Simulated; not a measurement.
Born–Oppenheimer molecular dynamics of BBrFH$_{3}$ (6 atoms, charge 0, multiplicity 1). It starts at the highest image of a converged band, a first-order saddle point between two minima.

All numbers below come from an electronic-structure code, RKS B3LYP/def2-SVP.

```yaml
ensemble: NVE (velocity Verlet)
time_step: 0.5 fs
steps_asked: 200
starting_velocities_drawn_for: 100 K
seed: 7466
```

Frames 5 fs apart, positions in Å, forces in eV/Å.

Velocities at 40 fs (Å/ps):

```
B 0.08 17.75 2.54
F -0.66 14.45 1.22
H -12.32 7.77 -14.10
H 9.93 8.38 -11.23
Br 0.15 -5.47 0.18
H 2.43 -44.91 -39.52
```

```xyz
6
Properties=species:S:1:pos:R:3:forces:R:3 time_fs=40 energy_less_start_eV=-0.684 T=1424
B 0.007 0.234 0.136 -0.42 0.87 1.52
F -0.004 0.392 1.481 0.18 0.30 -0.94
H 1.043 0.347 -0.447 0.28 -0.21 -0.08
H -1.074 0.226 -0.387 -0.06 -0.23 -0.20
Br 0.085 -2.432 0.561 0.03 -1.12 -0.08
H 0.115 -3.194 1.788 0.00 0.38 -0.22
6
Properties=species:S:1:pos:R:3:forces:R:3 time_fs=45 energy_less_start_eV=-0.730 T=1511
B 0.003 0.331 0.161 -0.16 0.25 -0.27
F -0.006 0.467 1.482 0.14 0.35 -0.45
H 1.021 0.368 -0.507 0.08 0.00 0.55
H -1.042 0.247 -0.450 -0.08 -0.01 0.34
Br 0.085 -2.461 0.561 0.00 -0.43 -0.54
H 0.128 -3.408 1.611 0.02 -0.16 0.37
6
Properties=species:S:1:pos:R:3:forces:R:3 time_fs=50 energy_less_start_eV=-0.749 T=1549
B -0.005 0.433 0.182 0.01 -0.55 -1.31
F -0.007 0.545 1.477 -0.02 0.49 0.67
H 1.027 0.391 -0.455 0.14 0.25 0.36
H -1.032 0.265 -0.444 -0.14 0.24 0.37
Br 0.086 -2.491 0.560 0.03 -1.05 0.32
H 0.145 -3.620 1.484 -0.02 0.61 -0.41
6
Properties=species:S:1:pos:R:3:forces:R:3 time_fs=55 energy_less_start_eV=-0.799 T=1645
B -0.013 0.524 0.179 0.27 -0.64 -0.05
F -0.008 0.630 1.480 -0.19 0.46 0.72
H 1.069 0.468 -0.329 0.16 0.25 -0.40
H -1.060 0.334 -0.365 -0.24 0.24 -0.23
Br 0.087 -2.524 0.560 -0.02 0.00 -0.27
H 0.159 -3.730 1.294 0.03 -0.30 0.23
6
Properties=species:S:1:pos:R:3:forces:R:3 time_fs=60 energy_less_start_eV=-0.794 T=1635
B -0.015 0.602 0.173 0.33 -0.14 0.64
F -0.011 0.720 1.491 -0.21 0.18 0.05
H 1.125 0.601 -0.281 -0.65 0.04 -0.43
H -1.121 0.458 -0.325 0.52 0.12 -0.23
Br 0.088 -2.557 0.559 0.01 -0.42 0.05
H 0.177 -3.873 1.131 -0.01 0.22 -0.07
6
Properties=species:S:1:pos:R:3:forces:R:3 time_fs=65 energy_less_start_eV=-0.851 T=1746
B -0.010 0.677 0.180 -0.10 0.61 0.87
F -0.016 0.813 1.503 -0.03 -0.13 -0.30
H 1.067 0.743 -0.335 0.14 -0.17 -0.33
H -1.090 0.607 -0.342 0.00 -0.19 -0.23
Br 0.089 -2.592 0.558 0.02 -0.53 0.10
H 0.194 -3.976 0.962 -0.02 0.41 -0.11
6
Properties=species:S:1:pos:R:3:forces:R:3 time_fs=70 energy_less_start_eV=-0.833 T=1711
B -0.007 0.765 0.203 -0.07 0.75 -0.68
F -0.022 0.904 1.512 0.16 -0.20 -0.07
H 1.016 0.846 -0.450 0.12 -0.22 0.50
H -1.049 0.718 -0.404 -0.20 -0.26 0.25
Br 0.089 -2.628 0.557 -0.06 0.44 -0.08
H 0.210 -4.014 0.771 0.06 -0.52 0.08
6
Properties=species:S:1:pos:R:3:forces:R:3 time_fs=75 energy_less_start_eV=-0.830 T=1705
B -0.006 0.868 0.214 -0.42 0.22 -1.08
F -0.025 0.993 1.520 0.20 -0.07 0.02
H 1.001 0.903 -0.463 0.25 -0.03 0.59
H -1.049 0.771 -0.412 -0.02 -0.07 0.47
Br 0.090 -2.663 0.557 0.05 -0.74 0.04
H 0.233 -4.113 0.592 -0.06 0.70 -0.03
6
Properties=species:S:1:pos:R:3:forces:R:3 time_fs=80 energy_less_start_eV=-0.893 T=1827
B -0.013 0.976 0.205 -0.03 -0.39 0.59
F -0.027 1.081 1.527 0.09 0.12 -0.31
H 1.045 0.953 -0.353 0.21 0.18 -0.09
H -1.067 0.807 -0.331 -0.26 0.12 -0.21
Br 0.091 -2.700 0.556 -0.04 0.23 0.06
H 0.248 -4.101 0.408 0.04 -0.26 -0.05
6
Properties=species:S:1:pos:R:3:forces:R:3 time_fs=85 energy_less_start_eV=-0.836 T=1716
B -0.021 1.075 0.205 0.30 -0.72 0.82
F -0.028 1.171 1.531 -0.11 0.21 -0.19
H 1.117 1.042 -0.254 -0.64 0.22 -0.35
H -1.121 0.874 -0.283 0.46 0.30 -0.29
Br 0.092 -2.736 0.555 0.00 -0.12 0.02
H 0.270 -4.115 0.212 -0.01 0.11 0.00
6
Properties=species:S:1:pos:R:3:forces:R:3 time_fs=90 energy_less_start_eV=-0.881 T=1804
B -0.024 1.160 0.223 0.02 -0.27 0.37
F -0.029 1.262 1.534 -0.22 0.11 0.46
H 1.075 1.181 -0.240 0.14 0.07 -0.59
H -1.094 1.002 -0.304 0.06 0.09 -0.25
Br 0.092 -2.773 0.555 0.06 -0.52 -0.16
H 0.290 -4.107 0.021 -0.07 0.52 0.18
6
Properties=species:S:1:pos:R:3:forces:R:3 time_fs=95 energy_less_start_eV=-0.894 T=1830
B -0.024 1.239 0.247 0.40 0.41 -1.24
F -0.034 1.356 1.542 -0.11 -0.09 0.79
H 1.037 1.334 -0.342 -0.05 -0.16 0.23
H -1.049 1.152 -0.378 -0.23 -0.17 0.20
Br 0.093 -2.811 0.554 -0.09 0.45 0.31
H 0.299 -4.013 -0.148 0.08 -0.44 -0.30
```

Of the whole run (100 fs, mean temperature of the second half 1727 K): The conserved energy stayed within 0.037 meV per atom of its start (net change 0.015 meV per atom), so the integration is sound. The kinetic energy rose, since the run started high on the potential surface and went downhill. It ends in pieces (BFH2 + BrH), so much of that is their flight and rotation, not heat. A run of 0.1 ps of so small a system gives no equilibrium averages. The orbitals stay closed-shell, which can raise the energy where a bond breaks towards radicals; this wasn't checked here.

Run time: 3.6 min on 2 threads of Arm Neoverse V2, with other jobs on the host, peak memory 0.17 GiB.
